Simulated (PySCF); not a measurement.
The PySCF input:
```python
from pyscf import gto, scf, dft

mol = gto.Mole()
mol.atom = '''
    C     1.09680634   -0.69203971    0.74283602
    C     1.46511471   -0.16542108   -0.39694795
    C     0.25715990    0.70668960   -0.82393668
    C    -0.86545773   -0.27256305   -1.11809504
    C    -1.19325300   -0.85620363    0.02657574
    C    -0.30187962   -0.26459932    1.10797380
    C    -0.19812854    1.18160991    0.57202127
    H     2.35681440   -0.27313925   -0.97806664
    H     0.47183494    1.45696776   -1.57983187
    H    -1.25589036   -0.44934320   -2.10207177
    H    -1.91225754   -1.63132774    0.20914197
    H    -0.61524824   -0.41222483    2.13605884
    H     0.54860400    1.78133171    1.09066769
    H    -1.15602971    1.70289907    0.56153867
'''
mol.basis = 'sto-3g'
mol.spin = 1
mol.verbose = 4
mol.build()

mf = dft.UKS(mol)
mf.xc = 'pbe'
mf = mf.density_fit(auxbasis='def2-universal-jkfit')
mf.kernel()
```

**Question.** What does this run give for the <S^2>, HOMO energy, dipole moment, Mulliken (on the basis functions themselves) charges in atom order, number of basis functions?

**Answer.** 
| Item | Value |
|---|---|
| <S^2> | 0.761 |
| HOMO energy | -3.37 eV |
| dipole moment | 0.70 D |
| Mulliken (on the basis functions themselves) charges in atom order | C1 0.00, C2 -0.13, C3 -0.07, C4 -0.09, C5 -0.09, C6 -0.09, C7 -0.13, H8 0.09, H9 0.09, H10 0.09, H11 0.09, H12 0.09, H13 0.09, H14 0.08 |
| number of basis functions | 42 |

These values belong to the state on which the SCF converged, which isn't shown to be the lowest.
